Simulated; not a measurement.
Species: CH5NSi2, SMILES `C1N=[SiH][SiH2]1` with one electron removed (charge 1, multiplicity 2), formula CH5NSi2.

How many basis functions does frozen-core CCSD(T)/cc-pVTZ // B3LYP-D3(BJ)/def2-TZVP use, how many core orbitals are frozen, and how many electrons are correlated?

198 basis functions and 12 frozen orbitals, which leaves 21 correlated electrons. Core time is of the order of minutes.
